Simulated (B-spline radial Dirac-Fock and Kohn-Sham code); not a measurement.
## Ac⁴⁺: non-radiative channels of the L2 vacancy

System: the Ac⁴⁺ ion, configuration [Xe] 4f14 5d10 6s2 6p5.

Level of theory: one-electron (LDA, Dirac) transition rates at Dirac-Fock energies; a radial atomic solver. Kinetic energies are configuration averages from the vacuum level; the two-hole energies are estimated from single-hole states.

```tsv
transition	kinetic energy (eV)	width (meV)	share (%)
L2-L3N2	1988.5	238	6.1
L2-L3N3	2186.0	55.3	1.4
L2-L3N4	2433.7	275	7.0
L2-L3N5	2471.7	69.3	1.8
L2-M1M2	9284.9	131	3.4
L2-M2M2	9610.7	128	3.3
L2-M2M3	10365.2	332	8.5
L2-M2M4	10916.6	154	3.9
L2-M2M5	11057.6	232	5.9
L2-M3M4	11653.2	188	4.8
L2-M4M4	12193.9	139	3.6
L2-M4M5	12344.2	568	14.5
L2-M2N3	13397.4	82.2	2.1
L2-M3N2	13942.9	55.7	1.4
L2-M4N5	14972.9	123	3.1
L2-M5N4	15087.1	90.4	2.3
```

The listed channels hold 73 % of the non-radiative rate. Summed by principal shells, of 3.91 eV in all: LMM 50.0 %, LMN 21.2 %, LLN 17.7 %, LMO 4.0 %, LLO 3.3 %, LNN 2.1 %.

Values without a named source are computed, but for edge energies of neutral atoms, which are taken from tables.
